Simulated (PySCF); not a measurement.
These are B3LYP-D3(BJ)/def2-TZVP // B3LYP-D3(BJ)/def2-SVP (PySCF 2.14.0) values and carry that method's errors. Gas-phase values, no solvent. One relaxed conformer stands for a flexible species; it need not be the lowest. B3LYP has the VWN-RPA correlation part, as in Gaussian. Delta-SCF ions had no search for a lower state. 

Reference species: [B(CH3)3(H2O)] (neutral, multiplicity 1).

```
Quantity                                   Value
--------------------------------------  --------
S1 oscillator strength                     0.012
vertical ionisation energy (Delta-SCF)   9.84 eV
HOMO–LUMO gap                            7.20 eV
HOMO                                    -7.63 eV
```

Changed species: [B(CH3)3(CH3CN)] (adduct with CH3CN; the reference has adduct with H2O).

Question: Give the shifts of the S1 oscillator strength, vertical ionisation energy (Delta-SCF), HOMO–LUMO gap and HOMO.

Answer: the S1 oscillator strength decreases by 0.012, to 0.000; the vertical ionisation energy (Delta-SCF) drops by 0.85 eV, to 8.99 eV; the HOMO–LUMO gap decreases by 0.93 eV, to 6.27 eV; the HOMO rises by 0.67 eV, to -6.96 eV.
